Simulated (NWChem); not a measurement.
System: C2H6BF3O; SMILES of its parts COC.FB(F)F

Parts of the log:

```
             Northwest Computational Chemistry Package (NWChem) 7.3.0
             --------------------------------------------------------

                             Geometry "geometry" -> ""
                             -------------------------

 Output coordinates in angstroms (scale by  1.889725989 to convert to a.u.)

  No.       Tag          Charge          X              Y              Z
 ---- ---------------- ---------- -------------- -------------- --------------
    1 B                    5.0000     0.00003300    -0.84726700     0.00000000
    2 F                    9.0000     1.35711400    -0.87853700     0.00000000
    3 F                    9.0000    -0.58669300    -1.25436200     1.14794500
    4 F                    9.0000    -0.58669300    -1.25436200    -1.14794500
    5 C                    6.0000     0.01907300     1.49931000     1.19814000
    6 O                    8.0000    -0.33197900     0.81520400     0.00000000
    7 C                    6.0000     0.01907300     1.49931000    -1.19814000
    8 H                    1.0000     1.11074100     1.63221900     1.25700400
    9 H                    1.0000    -0.33005800     0.87483800     2.02672900
   10 H                    1.0000    -0.48920200     2.47395200     1.21432100
   11 H                    1.0000    -0.48920200     2.47395200    -1.21432100
   12 H                    1.0000     1.11074100     1.63221900    -1.25700400
   13 H                    1.0000    -0.33005800     0.87483800    -2.02672900

 Effective nuclear repulsion energy (a.u.)     350.1013683188

                              NWChem Property Module
                              ----------------------

  itol2e modified to match energy
  convergence criterion.

                                 NWChem DFT Module
                                 -----------------

 Summary of "ao basis" -> "ao basis" (spherical)
 ------------------------------------------------------------------------------
       Tag                 Description            Shells   Functions and Types
 ---------------- ------------------------------  ------  ---------------------
 B                           6-31g*                  6       14   3s2p1d
 F                           6-31g*                  6       14   3s2p1d
 C                           6-31g*                  6       14   3s2p1d
 O                           6-31g*                  6       14   3s2p1d
 H                           6-31g*                  2        2   2s

  itol2e modified to match energy
  convergence criterion.

            General Information
            -------------------
          SCF calculation type: DFT
          Wavefunction type:  closed shell.
          No. of atoms     :    13
          No. of electrons :    58
           Alpha electrons :    29
            Beta electrons :    29
          Charge           :     0
          Spin multiplicity:     1
          Use of symmetry is: off; symmetry adaption is: off
          Maximum number of iterations: 150
          AO basis - number of functions:   110
                     number of shells:    54
          Convergence on energy requested:  1.00D-07
          Convergence on density requested:  1.00D-05
          Convergence on gradient requested:  5.00D-04

              XC Information
              --------------
                         PBE0 Method XC Functional
                     Hartree-Fock (Exact) Exchange  0.250
          PerdewBurkeErnzerhof Exchange Functional  0.750
            Perdew 1991 LDA Correlation Functional  1.000 local
           PerdewBurkeErnz. Correlation Functional  1.000 non-local

[...]

          -----------------------
          Electric field gradient
          -----------------------

 1 a.u. = 0.324123 10**(16) esu/cm**3  ( or statvolts/cm**2 ) = 0.97174 10**(22) v/m**2

 ------------------------------------------------------------
   Atom      X         Y         Z
 ------------------------------------------------------------
    1 B    0.00006  -1.60110   0.00000
 ------------------------------------------------------------

 Electric field gradient in molecular frame (a.u.)
         XX             YY             ZZ             XY             XZ             YZ
 ------------------------------------------------------------------------------------------
        0.070913      -0.153273       0.082360       0.048102      -0.000000      -0.000000

 Principal components (a.u.) and orientation
 of principal axis w.r.t. absolute frame                      Asymmetry parameter eta
 --------------------------------------------------------------------------------------
       -0.163158       0.082360       0.080798                       0.009576

       -0.201294      -0.000000       0.979531
        0.979531      -0.000000       0.201294
        0.000000       1.000000       0.000000

 ------------------------------------------------------------
   Atom      X         Y         Z
 ------------------------------------------------------------
    2 F    2.56457  -1.66019   0.00000
 ------------------------------------------------------------

 Electric field gradient in molecular frame (a.u.)
         XX             YY             ZZ             XY             XZ             YZ
 ------------------------------------------------------------------------------------------
       -1.442305       0.594693       0.847612       0.064255      -0.000000       0.000000

 Principal components (a.u.) and orientation
 of principal axis w.r.t. absolute frame                      Asymmetry parameter eta
 --------------------------------------------------------------------------------------
       -1.444330       0.847612       0.596718                       0.173709

        0.999504      -0.000000       0.031497
       -0.031497       0.000000       0.999504
        0.000000       1.000000      -0.000000

 ------------------------------------------------------------
   Atom      X         Y         Z
 ------------------------------------------------------------
    3 F   -1.10869  -2.37040   2.16930
 ------------------------------------------------------------

 Electric field gradient in molecular frame (a.u.)
         XX             YY             ZZ             XY             XZ             YZ
 ------------------------------------------------------------------------------------------
        0.449162       0.361979      -0.811141      -0.263854       0.867413       0.548438

 Principal components (a.u.) and orientation
 of principal axis w.r.t. absolute frame                      Asymmetry parameter eta
 --------------------------------------------------------------------------------------
       -1.456705       0.891698       0.565006                       0.224268

       -0.428878       0.885257      -0.179956
       -0.317282       0.038902       0.947533
        0.845811       0.463473       0.264192

 ------------------------------------------------------------
   Atom      X         Y         Z
 ------------------------------------------------------------
    4 F   -1.10869  -2.37040  -2.16930
 ------------------------------------------------------------

 Electric field gradient in molecular frame (a.u.)
         XX             YY             ZZ             XY             XZ             YZ
 ------------------------------------------------------------------------------------------
        0.449162       0.361979      -0.811141      -0.263854      -0.867413      -0.548438

 Principal components (a.u.) and orientation
 of principal axis w.r.t. absolute frame                      Asymmetry parameter eta
 --------------------------------------------------------------------------------------
       -1.456705       0.891698       0.565006                       0.224268

        0.428878       0.885257      -0.179956
        0.317282       0.038902       0.947533
        0.845811      -0.463473      -0.264192

 ------------------------------------------------------------
   Atom      X         Y         Z
 ------------------------------------------------------------
    5 C    0.03604   2.83329   2.26416
 ------------------------------------------------------------

 Electric field gradient in molecular frame (a.u.)
         XX             YY             ZZ             XY             XZ             YZ
 ------------------------------------------------------------------------------------------
        0.183249       0.066531      -0.249780      -0.057954      -0.143142      -0.297810

 Principal components (a.u.) and orientation
 of principal axis w.r.t. absolute frame                      Asymmetry parameter eta
 --------------------------------------------------------------------------------------
       -0.464776       0.259307       0.205468                       0.115839

        0.229395       0.492340       0.839631
        0.494832       0.683847      -0.536185
        0.838164      -0.538474       0.086754

 ------------------------------------------------------------
   Atom      X         Y         Z
 ------------------------------------------------------------
    6 O   -0.62735   1.54051   0.00000
 ------------------------------------------------------------

 Electric field gradient in molecular frame (a.u.)
         XX             YY             ZZ             XY             XZ             YZ
 ------------------------------------------------------------------------------------------
        1.710719      -0.209876      -1.500844      -0.489649      -0.000000      -0.000000

[...]
```

Level: PBE0/6-31G* (spherical d). Coordinates come from a PBE0/def2-SVP optimisation. NWChem prints the field gradient with the sign opposite to the second derivative of the potential.

Which NWChem input produces such a log?

One answer among several that fit: the input that was run:
```
start job
memory heap 200 mb stack 900 mb global 1100 mb
geometry units angstroms noautosym nocenter noautoz
  B      0.000033    -0.847267     0.000000
  F      1.357114    -0.878537     0.000000
  F     -0.586693    -1.254362     1.147945
  F     -0.586693    -1.254362    -1.147945
  C      0.019073     1.499310     1.198140
  O     -0.331979     0.815204     0.000000
  C      0.019073     1.499310    -1.198140
  H      1.110741     1.632219     1.257004
  H     -0.330058     0.874838     2.026729
  H     -0.489202     2.473952     1.214321
  H     -0.489202     2.473952    -1.214321
  H      1.110741     1.632219    -1.257004
  H     -0.330058     0.874838    -2.026729
end
basis spherical
  * library 6-31g*
end
dft
  xc pbe0
  iterations 150
end
property
  efieldgrad
end
task dft property
```
